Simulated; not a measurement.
A geometry optimisation was started from the structure below. WO2Cl2, start shape: square pyramidal with the centre at the apex.

```xyz
5

W      0.1105     0.1105     0.8224
O      2.0388     0.1105    -0.0768
O      0.1105     2.0388    -0.0768
Cl    -2.3703     0.1105    -0.3344
Cl     0.1105    -2.3703    -0.3344
```
Charge 0, spin multiplicity 1.

What does the optimisation end at, by B3LYP (VWN5)/def2-TZVP with def2 ECPs, restricted as run?

After 9 energy evaluations the energy has fallen by 7.30 eV and the intended bonds are there, in a shape that is four-coordinate with largest angles of 160° and 160°, trans Cl/O, Cl/O. The end point (Cs): first-order saddle, 243i cm⁻¹. The lowest imaginary mode moves mainly O2, O3. The symmetry of the start probably held the run here.
Displaced along the imaginary mode, the structure relaxes by a further 4.09 eV and now the bonds are those of the previous point, in a shape that is tetrahedral (now against before: Cl–W 2.27 against 2.41 Å; sorted bond angles differing by up to 51°). The end point (C2v): minimum.

Final geometry:
```xyz
5

W      0.0595     0.0738     0.0117
O      1.4078     0.3506    -0.9938
O      0.1314     1.2247     1.2669
Cl    -1.8443     0.3980    -1.1882
Cl     0.2106    -2.0121     0.9034
```

Spin–orbit coupling is left out, which matters for heavy atoms. Bonds are judged by distance (1.2 times the sum of covalent radii, 1.32 for bridging hydrogen, 1.5 where pieces are held stiffly; atoms across a flat four-ring of two O, N, S or halogen bridges, and doubly bridged s-block atoms, are not joined).
